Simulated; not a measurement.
Question: Calculated with a radial shooting solver on a logarithmic mesh with Libxc functionals: scalar-relativistic Kohn-Sham, LB94 model potential, spin-unpolarised, spherical densities, finite nucleus; Fermi nuclear charge, rms radius of each element as measured or else 0.836 A^(1/3) + 0.57 fm. Response by self-consistent Sternheimer equations with the Hartree and adiabatic LDA kernel, the relativistic mass of each level held fixed and spin-orbit coupling left out. For heavy and open-shell atoms this level of theory can miss by tens of per cent. Rank Xe3+, Ac3+, Sb+, Mn2+, Pu, Tm, Mg2+ (NIST ground configurations) by static dipole polarisability, largest first.

Answer: Pu 105.7, Tm 100.5, Sb+ 22.29, Ac3+ 10.04, Xe3+ 9.155, Mn2+ 3.796, Mg2+ 0.4977 bohr^3.

Run times: 7 timed runs behind this took 0.31 to 2.7 s of wall time each (median 1.3 s), on one thread (processor not recorded).
